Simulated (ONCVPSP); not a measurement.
Transferability test, ONCV potential for platinum

Pt, optimised norm-conserving Vanderbilt (ONCV), made with ONCVPSP 4.0.1 (PBE, scalar-relativistic). Core [Kr] 4d10 4f14, reference 5s2 5p6 5d9 6s0.5 6p0.5. Waves: 5s+6s: rc 1.30 bohr, ncon 5, nbas 10, qcut 7 1/bohr, 2 projectors; 5p+6p: rc 1.55 bohr, ncon 3, nbas 6, qcut 7.2 1/bohr, 2 projectors; 5d: rc 1.85 bohr, ncon 4, nbas 8, qcut 6.9 1/bohr, 2 projectors, debl 1.5 Ha. Local part: polynomial inside 1.20 bohr (lpopt 5, dvloc0 0 Ha). Core correction: Teter function, fcfact 3.5, rcfact 1.6.

Energies are relative to the spin-unpolarised reference configuration 5s2 5p6 5d9 6s0.5 6p0.5; without spin polarisation the order of configurations can differ from experiment. Not all tests gave a result: 1 of 4 tests not solved or not reliable.

```
  valence configuration  charge  ΔE all-electron (eV)  error AE − PS (meV)
    5s2 5p6 5d9 6s1 6p0       0                -2.461                 +0.5
    5s2 5p6 5d9 6s0 6p0      +1                 6.734                 -3.4
5s2 5p6 5d9.5 6s0.5 6p0       0                -2.583                 -1.5
```

Levels in the configuration 5s2 5p6 5d9 6s1 6p0:

```tsv
level	all-electron (eV)	pseudo (eV)
5s	-101.819	-101.815
5p	-56.019	-56.017
5d	-6.141	-6.142
6s	-5.659	-5.658
```

Time and hardware: the ONCVPSP run behind this needed 5.4 s (wall time) on one thread (processor not recorded).
